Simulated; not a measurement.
Reactions of `[CH3][Sb]([NH2])[OH]`.

Isolated molecules relaxed with PBE0-D4/def2-TZVP; ΔE leaves out vibrations. CBS: MP2 limit from def2 TZ/QZ plus the TZ coupled-cluster correction, frozen cores. This one scheme is used for every species. Triplets are unrestricted, without spin–orbit coupling. Elements past krypton have def2 core potentials. For Ga, Mg, Sb, Sn outer-core shells are correlated without core-valence functions, which leaves a few kJ/mol of doubt a bond. Scalar relativity is left out up to krypton. Each species was taken in one conformer, which may not be the lowest.

(1) Order these by ΔE at CCSD(T)/CBS, lowest first. (Estimate.)
A. `[CH3][Sb]([NH2])[OH]` → `[NH2][SbH][CH2]O`
B. `[CH3][Sb]([NH2])[OH]` + H₂ → `[CH3][SbH][OH]` + NH₃
C. `[CH3][Sb]([NH2])[OH]` + `[GaH3]` → `[CH3][Sb]([OH])[GaH2]` + NH₃
D. `[CH3][Sb]([NH2])[OH]` + H₂ → `[NH2][SbH][OH]` + CH₄
E. `[CH3][Sb]([NH2])[OH]` + SiH₄ → `[CH3][Sb]([NH2])[SiH3]` + H₂O
F. `[CH3][Sb]([NH2])[OH]` + `[OH][Mg][SH]` → `C[S][Mg][OH]` + `[NH2][SbH][OH]`
G. `[CH3][Sb]([NH2])[OH]` → `[CH2]` (triplet) + `[NH2][SbH][OH]`
H. `[CH3][Sb]([NH2])[OH]` + `[OH][SnH]([OH])[OH]` → `C[O][SnH]([OH])[OH]` + `[NH2][SbH][OH]`

Largest T1 diagnostic: 0.014, for `[NH2][SbH][OH]`.

## Answers

(1) C (-40.6 kJ/mol), D (-24.5 kJ/mol), B (-4.9 kJ/mol), E (+5.0 kJ/mol), F (+76.1 kJ/mol), H (+103.2 kJ/mol), A (+148.9 kJ/mol), G (+478.6 kJ/mol).

Wall times of runs on species here (2 to 12 atoms): PBE0-D4/def2-TZVP relaxation (17 runs), 0.15 to 64 s each; PBE0-D4/def2-TZVP vibrational analysis (15 runs), 0.15 s to 2.4 min each. They ran on 2 to 4 threads of various AMD EPYC, Arm Neoverse and Intel Xeon processors (where recorded). Some hosts were shared with other jobs. The program was a development build.
